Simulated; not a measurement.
Loss of CH4: AlH(CH3)2(OH2) → AlH(CH3)(OH) + CH4

Species: AlH(CH3)2(OH2), singlet; AlH(CH3)(OH), singlet; CH4 (methane) `C`, singlet. 

Shapes, held fixed at every level: PBE0-D4/def2-TZVP. Flexible molecules stand in one conformer, not always the lowest. Programs: an electronic-structure code. The zero-point and thermal change to 298 K, harmonic and unscaled (PBE0-D4/def2-TZVP), is -4.5 kJ/mol.

**Question.** Estimate ΔH(298 K) of this reaction.

**Answer.** The highest level, CCSD(T)/CBS estimate, gives ΔH(298 K) = -77.0 kJ/mol; the levels span -85.0 to -68.7. The column of differences is taken from that level and isn't an error. No measured value is set beside it here. The CBS estimate extrapolates MP2 from def2-TZVPP and def2-QZVPP and adds CCSD(T) − MP2 in the triple-zeta set, cores frozen.

```tsv
level	kind	ΔH(298 K) (kJ/mol)	less CCSD(T)/CBS estimate
r2SCAN-D4/def2-TZVPP	meta-GGA	-74.7	+2.3
B3LYP-D4/def2-TZVPP	global hybrid	-85.0	-8.0
BHLYP-D4/def2-TZVPP	global hybrid	-81.7	-4.7
r2SCAN0-D4/def2-TZVPP	global hybrid	-71.5	+5.5
MP2/def2-SVP	perturbation theory	-68.7	+8.3
MP2/def2-TZVPP	perturbation theory	-79.9	-2.9
CCSD/def2-TZVPP	coupled cluster or CI	-80.6	-3.6
CCSD(T)/CBS estimate	coupled cluster or CI	-77.0	0.0
```

Cost: 21 of the runs behind this (inputs of 5 to 13 atoms) took 0.2 s to 2.2 min of wall time each (median 4.4 s), on 2 threads of AMD EPYC 7R13 (where recorded), plus one NVIDIA H100 GPU for 2 of the runs. Some hosts and some GPUs were shared with other jobs. The program was a development build.
